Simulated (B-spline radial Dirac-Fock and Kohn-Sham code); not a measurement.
Level of theory: relaxed Dirac-Fock hole states (ΔSCF) with Breit and QED corrections and a finite nucleus; a radial atomic solver. Correlation and solid-state effects are left out.

Q: Identify the element and charge state from the binding energies below (tabulated ground configuration; the least bound level is included).

```csv
level,binding energy (eV)
1s,22993.4
2s,4088.4
2p1/2,3830.9
2p3/2,3700.7
3s,1321.8
3p1/2,1220.3
3d,1042.8
```

A: Ru²²⁺: Z = 44 with 22 electrons, [Ar] 3d4. The hydrogen-like estimate √(E/Ry) = 41.1 for the K level lies 2.9 below Z (screening lowers it, relativity raises it); the outermost level, at 1042.8 eV, fixes the charge.

Q: An atom or ion in its tabulated ground configuration has these computed binding energies (the last is its least bound level). Which is it?

| level | binding energy (eV) |
| --- | --- |
| M1 | 8033.1 |
| M2 | 7587.3 |
| N1 | 2447.8 |
| N4 | 1492.3 |
| O2 | 737.3 |
| O4 | 488.1 |
| O6,7 | 314.9 |

A: No¹⁶⁺: Z = 102 with 86 electrons, [Xe] 4f14 5d10 5f6 6s2.

Q: Identify the element and charge state from the binding energies below (tabulated ground configuration; the least bound level is included).

| level | binding energy (eV) |
| --- | --- |
| K | 90856.9 |
| L3 | 15841.0 |
| M1 | 6515.0 |
| M2 | 6225.8 |
| M4 | 5262.8 |
| M5 | 5154.4 |
| N2,3 | 2922.8 |

A: Pb⁵¹⁺: Z = 82 with 31 electrons, [Ar] 3d10 4s2 4p1. The hydrogen-like estimate √(E/Ry) = 81.7 for the K level lies 0.3 below Z (screening lowers it, relativity raises it); the outermost level, at 2922.8 eV, fixes the charge.
